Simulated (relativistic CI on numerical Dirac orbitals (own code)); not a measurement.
Forbidden lines of Hs⁹⁸⁺

Computed by Dirac-Coulomb-Breit CI, separate exchange-only KLI orbitals for each configuration, model QED, unscaled Slater integrals (own radial code, finite nucleus).

Configurations in the expansion (outside the closed core 1s2): 2s2 2p6, 2s2 2p5 3s, 2s2 2p5 3p, 2s2 2p5 3d, 2s 2p6 3s, 2s2 2p5 4s, 2s 2p6 3p, 2s2 2p5 4p, 2s2 2p5 4d, 2s2 2p4 3s2, 2s 2p6 3d, 2s2 2p5 4f, 2s2 2p4 3s 3p, 2s2 2p5 5s, 2s2 2p4 3s 3d, 2s2 2p5 5p, 2s2 2p4 3p2, 2s2 2p5 5d, 2s2 2p5 5f, 2s2 2p5 5g, 2s2 2p4 3p 3d, 2s2 2p4 3d2, 2s 2p5 3s2, 2s 2p6 4s, 2s 2p6 4p, 2s 2p5 3s 3p, 2s 2p6 4d, 2s 2p6 4f, 2s 2p5 3s 3d, 2s 2p5 3p2, 2s 2p5 3p 3d, 2s 2p6 5s, 2s 2p6 5p, 2s 2p6 5d, 2s 2p6 5f, 2s 2p6 5g. Levels of other configurations are missing.

| λ vac (nm) | Lower | Upper | Type | A (s⁻¹) | log gf |
| --- | --- | --- | --- | --- | --- |
| 0.04044 | 2s2 2p6 1S_0 [1] | 2s 2p6 3d 1D_2 [93] | E2 | 1.54e+14 | -1.72 |
| 0.04061 | 2s2 2p6 1S_0 [1] | 2s2 2p5 5f 1D_2 [82] | E2 | 8.44e+13 | -1.98 |
| 0.04112 | 2s2 2p6 1S_0 [1] | 2s 2p6 3d 3D_2 [63] | E2 | 1.07e+14 | -1.87 |
| 0.04276 | 2s2 2p6 1S_0 [1] | 2s2 2p5 3p 3D_2 [50] | E2 | 1.23e+13 | -2.77 |
| 0.04506 | 2s2 2p6 1S_0 [1] | 2s2 2p5 4f 1D_2 [47] | E2 | 8.64e+13 | -1.88 |
| 0.04581 | 2s2 2p6 1S_0 [1] | 2s2 2p5 4p 3P_2 [28] | E2 | 4.21e+12 | -3.18 |
| 0.05970 | 2s2 2p6 1S_0 [1] | 2s2 2p5 3d 1D°_2 [15] | M2 | 3.04e+12 | -3.09 |
| 0.06191 | 2s2 2p6 1S_0 [1] | 2s2 2p5 3p 3P_2 [8] | E2 | 1.00e+13 | -2.54 |
| 0.06998 | 2s2 2p5 3p 3D_2 [4] | 2s2 2p4 3p2 3P_0 [107] | E2 | 2.20e+13 | -2.79 |
| 0.07043 | 2s2 2p5 3p 3D_2 [4] | 2s2 2p4 3p2 3P_2 [106] | E2 | 1.50e+13 | -2.25 |
| 0.07044 | 2s2 2p5 3p 3P_1 [5] | 2s2 2p4 3p2 3P_2 [106] | E2 | 6.39e+12 | -2.62 |
| 0.07049 | 2s2 2p5 3s 3P°_2 [2] | 2s2 2p4 3s 3p 3D°_3 [97] | E2 | 1.29e+13 | -2.17 |
| 0.07099 | 2s2 2p6 1S_0 [1] | 2s2 2p5 3p 3D_2 [4] | E2 | 8.35e+12 | -2.50 |
| 0.12083 | 2s2 2p5 3d 3F°_3 [11] | 2s2 2p5 5g 3H°_5 [84] | E2 | 9.67e+12 | -1.63 |
| 0.12644 | 2s2 2p5 3d 3F°_4 [14] | 2s2 2p5 5g 3H°_6 [88] | E2 | 1.04e+13 | -1.49 |
| 0.12681 | 2s2 2p5 3d 3D°_3 [16] | 2s2 2p5 5g 3G°_5 [91] | E2 | 8.61e+12 | -1.64 |
| 0.13766 | 2s2 2p5 3d 3F°_4 [14] | 2s2 2p5 3d 3F°_3 [57] | M1 | 3.62e+12 | -2.14 |
| 0.13790 | 2s2 2p5 3d 3F°_3 [11] | 2s2 2p5 3d 3F°_2 [52] | M1 | 3.93e+12 | -2.25 |
| 0.13790 | 2s2 2p5 3p 3D_3 [6] | 2s2 2p5 3p 3D_2 [50] | M1 | 3.92e+12 | -2.25 |
| 0.13834 | 2s2 2p5 3p 3D_2 [4] | 2s2 2p5 3p 3D_1 [24] | M1 | 4.64e+12 | -2.40 |

Terms are leading LS components. Brackets give the number of a level in order of energy, since labels repeat. The list gives strong lines, with weight on those to low levels, among the lowest 111 of 838 levels, so that lines to higher ones, which can be the strongest, are missing. Levels whose partners in the same complex of configurations lie outside the list can be far off, and so can their lines. Rates are taken at the computed energies, electric ones in the length gauge.

At this charge energies of transitions that change n are usually good to better than 1 %, and those within a shell (Δn = 0) to a few per cent.

LS names give the leading component of a level, which can be under half, so a name can repeat, a term be missing and a line seem to break the LS rules.

Cost: the run behind this took 2.2 s (wall time) on one thread (processor not recorded).
